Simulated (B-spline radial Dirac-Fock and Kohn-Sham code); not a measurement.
# Relativistic shifts of the levels of Ac⁶⁴⁺

System: the Ac⁶⁴⁺ ion, configuration [Ar] 3d7.

Both columns are ΔSCF binding energies of the configuration average from a radial atomic solver: non-relativistic Hartree-Fock with a point nucleus, and Dirac-Fock with a finite nucleus and the Coulomb interaction alone, averaged over the two j levels with weights 2j+1.

```csv
shell,Hartree-Fock (eV),Dirac-Fock (eV),shift (eV),shift (%)
1s,98691.7,111911.4,+13219.73,+13.39
2s,20596.1,24315.5,+3719.44,+18.06
2p,20048.7,21389.9,+1341.21,+6.69
3s,7949.9,9020.1,+1070.16,+13.46
3p,7700.0,8159.5,+459.46,+5.97
3d,7288.6,7339.1,+50.58,+0.69
```

Relativity binds 1s, 2s, 2p, 3s, 3p, 3d more strongly, among those listed most of all 2s in relative terms.

Values without a named source are computed, but for edge energies of neutral atoms, which are taken from tables.
